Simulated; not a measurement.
Values are calculated unless marked as measured or tabulated.
Task: Spin polarisation of the 6p1 shell in neutral thallium. Start: [Hg] 6p(up 0.5, down 0.5); electrons of 6p are moved from spin down to spin up, other shells keep equal spins. Code: a radial shooting solver on a logarithmic mesh with Libxc functionals. Model: scalar-relativistic Kohn-Sham, PBE, spin-polarised, spherical densities, point nucleus. Estimate the energy gained and the exchange splitting at a moment of 1 Bohr magnetons.

Result: At moment 1 the spin-polarisation energy is -0.150 eV and the 6p exchange splitting 0.638 eV, that is 0.638 eV per Bohr magneton; E = -I m^2/4 would give I = 0.599 eV.

Of two timed runs behind this, the shorter took 0.44 s of wall time and the longer 0.45 s, on one thread (processor not recorded).
